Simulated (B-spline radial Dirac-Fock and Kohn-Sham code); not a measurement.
**Photoemission from Es³⁺ at 4830 eV, detector at θ = 54.7°, φ = 180°**

System: einsteinium as Es³⁺, configuration [Rn] 5f10. Method: Dirac-Hartree-Slater photoionisation with a Latter tail; cross sections with all multipoles, angular parameters from the dipole term and its interference with E2. Computed with a radial atomic solver. Thresholds are orbital energies of the model. For linearly polarised light dσ/dΩ = σ/(4π) [1 + β P₂(cos θ) + (δ + γ cos²θ) sin θ cos φ], with θ from the polarisation vector and φ the angle between the beam and the projection of the electron momentum on the plane normal to the polarisation. The dipole factor is 1 + βP₂ and the non-dipole term is the rest of the bracket. Open shells are filled statistically over j.

The run's input, task.json:

```json
{"items": [{
  "Z": 99,
  "q": 3,
  "cfg": [[1, 0, 2], [2, 0, 2], [2, 1, 6], [3, 0, 2], [3, 1, 6], [3, 2, 10], [4, 0, 2], [4, 1, 6], [4, 2, 10], [4, 3, 14], [5, 0, 2], [5, 1, 6], [5, 2, 10], [5, 3, 10], [6, 0, 2], [6, 1, 6]],
  "A": 252,
  "rrms": 5.8505,
  "do": "xps",
  "hv": [59.2, 60, 66.5, 66.9, 80.3, 100, 105.0, 254.0, 385.0, 389.0, 600, 652.0, 1030.0, 2000, 2640.0, 2830.0, 2880.0, 2890.0, 3850.0, 4000, 4100.0, 4830.0, 5330.0, 5414.7, 6790.0, 7270.0, 8047.8, 8430.0, 8770.0, 12000]
}]}
```

Run with: `python xray2_run.py task.json out`

```tsv
subshell	threshold (eV)	σ (kb)	β	γ	δ	dipole factor	non-dipole term	dσ/dΩ (kb/sr)
3d3/2	4658.4	128	0.33	-0.16	-0.046	1.000	+0.082	11.0
3d5/2	4401.9	171	0.67	-0.33	-0.063	1.001	+0.141	15.5
4s	1889.8	5.89	1.61	0.78	-0.004	1.001	-0.210	0.371
4p1/2	1707.3	7.44	1.60	0.33	-0.014	1.001	-0.077	0.547
4p3/2	1348.9	19.8	1.55	0.02	-0.001	1.001	-0.006	1.57
4d3/2	1056.9	22.2	1.34	0.03	0.045	1.001	-0.046	1.69
4d5/2	992.5	30.0	1.37	0.12	0.038	1.001	-0.065	2.23
4f5/2	606.4	11.9	1.07	0.74	0.174	1.001	-0.344	0.624
4f7/2	588.4	14.6	1.03	0.78	0.176	1.001	-0.355	0.749
5s	461.6	1.85	1.66	0.52	-0.006	1.001	-0.136	0.127
5p1/2	385.7	2.18	1.70	0.13	-0.017	1.001	-0.022	0.170
5p3/2	292.8	5.22	1.64	-0.03	0.001	1.001	+0.008	0.419
5d3/2	180.4	4.65	1.42	0.13	0.046	1.001	-0.072	0.344
5d5/2	166.5	6.17	1.41	0.22	0.039	1.001	-0.092	0.447
5f5/2	42.53	1.04	1.08	0.78	0.165	1.001	-0.348	0.0538
5f7/2	40.42	1.24	1.04	0.82	0.167	1.001	-0.360	0.0632
6s	93.25	0.397	1.67	0.46	-0.006	1.001	-0.120	0.0279
6p1/2	69.81	0.399	1.72	0.10	-0.017	1.002	-0.014	0.0314
6p3/2	54.04	0.842	1.66	-0.04	0.002	1.001	+0.009	0.0677
```
